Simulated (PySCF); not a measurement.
## How methods differ on the ionisation energy of Np⁺

Np⁺ [Rn] 5f4 6d1 7s1 (high-spin determinant) → Np²⁺ [Rn] 5f5 (high-spin determinant), as a difference of total energies. Calculation: PySCF 2.14, in cc-pVDZ-X2C; scalar relativity by spin-free X2C-1e. Correlated levels: valence: [Xe] 4f14 5d10 frozen; valence and next inner shell: [Kr] 4d10 4f14 frozen. The calculations carry no spin-orbit coupling.

```csv
method,ionisation energy (eV)
UHF,11.350
LDA,10.542
PBE,10.525
PBE0,10.695
r2SCAN,10.831
MP2 (valence),10.957
SCS-MP2 (valence),11.095
MP2 (valence and next inner shell),10.947
SCS-MP2 (valence and next inner shell),11.085
```

**Question.** How much does correlation contribute at MP2 (valence and next inner shell)?

**Answer.** 10.947 − (11.350) = -0.403 eV, measured against UHF.

A first-order spin-orbit estimate (lowest level to lowest level, LS coupling) adds 0.461 eV.

Errors of the correlated levels include the incompleteness of this basis and the frozen core.

One determinant can mix LS terms or lose the atom's symmetry, so its energy needn't be that of a pure term.

For comparison: 11.5 ± 0.4 eV (semi-empirical (NIST evaluation); NIST Atomic Spectra Database, ionization energies).
